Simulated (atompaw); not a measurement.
**Scattering properties, PAW (atompaw) potential for protactinium (Pa)**

```
Element                 : protactinium (Pa)
Generator               : atompaw 4.2.0.5
Type                    : PAW
Functional              : PBE
Relativity              : scalar-relativistic
Frozen core             : [Xe] 4f14 5d10
Valence charge          : 13
Reference configuration : 5f2 6s2 6p6 6d1 7s0 7p0 (charge +2)
Partial waves           : 6s (bound): rc 1.80 bohr; 7s (bound, empty): rc 2.65 bohr; 6p (bound): rc 2.20 bohr; 7p (bound, empty): rc 2.65 bohr; 6d (bound): rc 2.65 bohr; 6d channel at -0.45 Ry: rc 2.65 bohr; 5f (bound): rc 1.35 bohr; 5f channel at -0.15 Ry: rc 2.65 bohr
Local potential         : bessel scheme, radius 2.05 bohr
Core correction         : smooth core density matched at 1.75 bohr
Augmentation charge     : sinc compensation charge, radius 2.05 bohr; PAW radius 2.65 bohr; waves and projectors: custom polynom2 7 10 vanderbiltortho
```

The phase is arctan(r·u′/u) with u = r·R(r), unwrapped; energies in Ry, scanned from -6 to 5 Ry. A pole is an energy at which the radial function vanishes at the test radius. The pseudo phase is shifted by a multiple of π to meet the all-electron one at the reference energy, and phase errors are pseudo minus all-electron; the curves can meet again beyond the range given. Levels narrower than the energy grid can be missing from the lists of poles.

```json
{"channel": "s", "radius (bohr)": "2.66", "reference energy (Ry)": "-1.07", "poles, all-electron": "-4.09, 3.59", "poles, pseudo": "-4.10, 0.30", "unbroken range about the reference energy with phases within 0.05 rad": "-4.4 to -0.6", "phase error 1 Ry above the reference energy (rad)": "-0.749"}
{"channel": "p", "radius (bohr)": "2.66", "reference energy (Ry)": "-0.73", "poles, all-electron": "-1.98", "poles, pseudo": "-1.99, 1.57", "unbroken range about the reference energy with phases within 0.05 rad": "below 0.2", "phase error 1 Ry above the reference energy (rad)": "-0.057"}
{"channel": "d", "radius (bohr)": "2.66", "reference energy (Ry)": "-1.03", "poles, all-electron": "0.75", "poles, pseudo": "0.75", "unbroken range about the reference energy with phases within 0.05 rad": "below 4.2", "phase error 1 Ry above the reference energy (rad)": "-0.000"}
{"channel": "f", "radius (bohr)": "2.66", "reference energy (Ry)": "-1.11", "poles, all-electron": "-0.85, 4.53", "poles, pseudo": "-0.85, 3.76", "unbroken range about the reference energy with phases within 0.05 rad": "below 1.0", "phase error 1 Ry above the reference energy (rad)": "+0.000"}
```

Phases in the s channel:

| E (Ry) | all-electron | pseudo |
| --- | --- | --- |
| -6.00 | 1.349 | 1.335 |
| -5.76 | 1.335 | 1.319 |
| -5.52 | 1.315 | 1.298 |
| -5.28 | 1.286 | 1.267 |
| -5.04 | 1.237 | 1.214 |
| -4.80 | 1.125 | 1.093 |
| -4.56 | 0.580 | 0.512 |
| -4.32 | -1.286 | -1.286 |
| -4.08 | -1.576 | -1.581 |
| -3.84 | -1.662 | -1.670 |
| -3.60 | -1.708 | -1.718 |
| -3.36 | -1.740 | -1.751 |
| -3.12 | -1.766 | -1.779 |
| -2.88 | -1.791 | -1.804 |
| -2.64 | -1.816 | -1.829 |
| -2.40 | -1.843 | -1.855 |
| -2.16 | -1.873 | -1.885 |
| -1.92 | -1.909 | -1.919 |
| -1.68 | -1.953 | -1.961 |
| -1.44 | -2.011 | -2.015 |
| -1.20 | -2.089 | -2.090 |
| -0.96 | -2.201 | -2.202 |
| -0.72 | -2.371 | -2.396 |
| -0.48 | -2.642 | -2.797 |
| -0.24 | -3.050 | -3.595 |
| 0.00 | -3.522 | -4.301 |
| 0.24 | -3.895 | -4.654 |
| 0.48 | -4.135 | -4.870 |
| 0.72 | -4.286 | -5.054 |
| 0.96 | -4.387 | -5.259 |
| 1.20 | -4.458 | -5.529 |
| 1.44 | -4.511 | -5.902 |
| 1.68 | -4.551 | -6.348 |
| 1.92 | -4.584 | -6.744 |
| 2.16 | -4.611 | -7.022 |
| 2.40 | -4.633 | -7.206 |
| 2.64 | -4.653 | -7.331 |
| 2.88 | -4.670 | -7.419 |
| 3.12 | -4.686 | -7.485 |
| 3.36 | -4.700 | -7.535 |
| 3.60 | -4.713 | -7.576 |
| 3.84 | -4.725 | -7.608 |
| 4.08 | -4.737 | -7.635 |
| 4.32 | -4.748 | -7.658 |
| 4.56 | -4.760 | -7.678 |
| 4.80 | -4.771 | -7.695 |

Timing: the atompaw run behind this took 17 s of wall time on one thread (processor not recorded).
